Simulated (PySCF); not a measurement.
Molecule: SMILES [PH2][GeH]1[CH2]C=C[CH2]1, C₄H₉GeP.

Molfile (atoms numbered from 1):
```
C4H9GeP
     RDKit          3D

 15 15  0  0  0  0  0  0  0  0999 V2000
    2.3750    1.2374   -1.4694 P   0  0  0  0  0  0  0  0  0  0  0  0
    0.7077    0.9593    0.1295 Ge  0  0  0  0  0  4  0  0  0  0  0  0
   -1.0813    0.9870   -0.7022 C   0  0  0  0  0  0  0  0  0  0  0  0
   -1.5758   -0.4104   -0.4512 C   0  0  0  0  0  0  0  0  0  0  0  0
   -0.8432   -1.2788    0.2629 C   0  0  0  0  0  0  0  0  0  0  0  0
    0.4896   -0.8746    0.8289 C   0  0  0  0  0  0  0  0  0  0  0  0
    2.0975   -0.0263   -2.0786 H   0  0  0  0  0  0  0  0  0  0  0  0
    3.4051    0.7017   -0.6347 H   0  0  0  0  0  0  0  0  0  0  0  0
    0.9060    2.0283    1.2231 H   0  0  0  0  0  0  0  0  0  0  0  0
   -1.0460    1.2265   -1.7779 H   0  0  0  0  0  0  0  0  0  0  0  0
   -1.7367    1.7435   -0.2380 H   0  0  0  0  0  0  0  0  0  0  0  0
   -2.5474   -0.7145   -0.8577 H   0  0  0  0  0  0  0  0  0  0  0  0
   -1.2140   -2.2950    0.4413 H   0  0  0  0  0  0  0  0  0  0  0  0
    0.4892   -0.8930    1.9323 H   0  0  0  0  0  0  0  0  0  0  0  0
    1.2991   -1.5493    0.5053 H   0  0  0  0  0  0  0  0  0  0  0  0
  1  2  1  0
  2  3  1  0
  3  4  1  0
  4  5  2  0
  5  6  1  0
  6  2  1  0
  1  7  1  0
  1  8  1  0
  2  9  1  0
  3 10  1  0
  3 11  1  0
  4 12  1  0
  5 13  1  0
  6 14  1  0
  6 15  1  0
M  END
```

Geometry PBE0-D3(BJ)/def2-SVP throughout; GIAO in PySCF, gas phase, one conformer, non-relativistic; equivalent atoms averaged; basis pcSseg-1.

**Question.** How do the absolute shieldings σ depend on the functional? (ppm; last column core-seconds on shared hosts with different chips, so compare them loosely)

**Answer.** 
| functional | kind | P1 | Ge2 | C4/C5 | C3/C6 | H12/H13 | H9 | H11/H14 | H7/H8 | H10/H15 | core-s |
| --- | --- | --- | --- | --- | --- | --- | --- | --- | --- | --- | --- |
| HF | Hartree–Fock | 615.4 | 1545.7 | 51.0 | 177.9 | 25.67 | 27.41 | 30.15 | 30.23 | 30.56 | 13 |
| LDA | LDA | 558.3 | 1280.4 | 37.0 | 153.3 | 24.72 | 25.65 | 28.57 | 29.00 | 29.08 | 29 |
| PBE | GGA | 561.0 | 1314.9 | 42.0 | 154.7 | 25.14 | 26.37 | 29.06 | 29.52 | 29.54 | 33 |
| BLYP | GGA | 535.2 | 1286.4 | 36.7 | 149.2 | 25.38 | 26.63 | 29.24 | 29.78 | 29.75 | 33 |
| BP86 | GGA | 556.4 | 1306.1 | 41.7 | 154.1 | 25.22 | 26.39 | 29.12 | 29.57 | 29.59 | 35 |
| OPBE | GGA | 584.3 | 1339.3 | 52.8 | 161.6 | 25.14 | 26.49 | 29.16 | 29.52 | 29.58 | 33 |
| KT2 | GGA | 586.2 | 1385.8 | 53.3 | 159.4 | 25.22 | 26.39 | 29.03 | 29.55 | 29.55 | 33 |
| KT3 | GGA | 578.7 | 1374.6 | 54.0 | 159.2 | 25.39 | 26.77 | 29.26 | 29.79 | 29.76 | 32 |
| B97-D | GGA | 552.0 | 1306.3 | 45.4 | 154.2 | 25.41 | 26.62 | 29.28 | 29.77 | 29.78 | 34 |
| B3LYP | global hybrid | 555.1 | 1339.7 | 38.9 | 156.1 | 25.39 | 26.71 | 29.39 | 29.85 | 29.90 | 24 |
| PBE0 | global hybrid | 583.1 | 1379.7 | 44.5 | 162.5 | 25.20 | 26.55 | 29.30 | 29.64 | 29.75 | 42 |
| mPW1PW91 | global hybrid | 578.1 | 1372.0 | 43.6 | 161.6 | 25.27 | 26.62 | 29.36 | 29.70 | 29.80 | 37 |
| WP04 | global hybrid | 518.9 | 1304.9 | 32.9 | 148.8 | 25.79 | 27.38 | 29.73 | 30.21 | 30.12 | 22 |
| B97-2 | global hybrid | 576.8 | 1368.5 | 46.9 | 161.6 | 25.35 | 26.72 | 29.41 | 29.75 | 29.86 | 22 |
| BHandHLYP | global hybrid | 578.7 | 1420.2 | 42.5 | 164.7 | 25.45 | 26.95 | 29.64 | 29.94 | 30.10 | 22 |
| CAM-B3LYP | range-separated hybrid | 567.3 | 1362.6 | 39.7 | 161.7 | 25.34 | 26.69 | 29.47 | 29.80 | 29.94 | 30 |
| wB97X-D | range-separated hybrid | 580.6 | 1377.4 | 44.0 | 164.5 | 25.36 | 26.71 | 29.54 | 29.80 | 29.97 | 29 |
| LC-wPBE | range-separated hybrid | 594.2 | 1387.4 | 44.6 | 170.5 | 25.28 | 26.70 | 29.60 | 29.73 | 29.99 | 37 |

**Question.** Which nucleus moves most, in ppm?

**Answer.** Ge2 (germanium bonded to 2 C, P, H, in a 5-membered ring): from 1280.4 ppm with LDA to 1545.7 ppm with HF. The smallest spread is 1.07 ppm, at H12/H13. Proton shifts span only some 12 ppm, so a few tenths of a ppm matter as much there as several ppm in carbon.

Relativistic effects, spin–orbit coupling among them, are left out; they matter for Ge and for the light atoms bonded to it.
